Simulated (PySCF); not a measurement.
Lowest empty level (eV) of eight silicon and germanium compounds: PBE beside PBE0, computed with PySCF for isolated molecules in the bases named; differences from unrounded values. The eight are the first of their class met in an unordered collection, after screening for sound electronic states; none was chosen by its value. Each molecule has one DFT geometry for both levels.

| molecule | basis | PBE0 |
|---|---|---|
| methylsilylboronic acid (CH7BO2Si), SMILES C[SiH2]B(O)O | def2-TZVP | -0.05 |
| C2H6FNOSi, SMILES N[SiH2]O/C=C/F | def2-TZVP | 0.26 |
| ClFH4SSi2, SMILES F[SiH2]S[SiH2]Cl | def2-TZVP | -0.64 |
| Ge(H)2(Et)(OH) (C2H8GeO), SMILES [CH2](C)[GeH2][OH] | def2-TZVP | 0.32 |
| C2H9NOSi2, SMILES [SiH3]/N=C\CO[SiH3] | def2-TZVP | -1.12 |
| Si(H)3(OAc) (C₂H₆O₂Si), SMILES CC(=O)O[SiH3] | def2-TZVP | -0.09 |
| C2H7FOSi2, SMILES C=C[Si@@H](F)O[SiH3] | def2-TZVP | -1.01 |
| C2H6ClFSi, SMILES Cl[C@@H](C[SiH3])F | def2-TZVP | 0.26 |

Task: Estimate the PBE values and say how PBE differs from PBE0 over the set. (The exact figures need the calculation; the answer reports its results.)

Result: 
```csv
molecule,PBE,difference
"methylsilylboronic acid (CH7BO2Si), SMILES C[SiH2]B(O)O",-0.96,-0.90
"C2H6FNOSi, SMILES N[SiH2]O/C=C/F",-0.61,-0.86
"ClFH4SSi2, SMILES F[SiH2]S[SiH2]Cl",-1.51,-0.87
"Ge(H)2(Et)(OH) (C2H8GeO), SMILES [CH2](C)[GeH2][OH]",-0.57,-0.89
"C2H9NOSi2, SMILES [SiH3]/N=C\CO[SiH3]",-2.18,-1.07
"Si(H)3(OAc) (C₂H₆O₂Si), SMILES CC(=O)O[SiH3]",-1.24,-1.15
"C2H7FOSi2, SMILES C=C[Si@@H](F)O[SiH3]",-1.99,-0.99
"C2H6ClFSi, SMILES Cl[C@@H](C[SiH3])F",-0.81,-1.08
```
PBE lies below PBE0 in 8 and above it in 0 of the eight; the mean signed difference is -0.98 and the largest -1.15 eV.
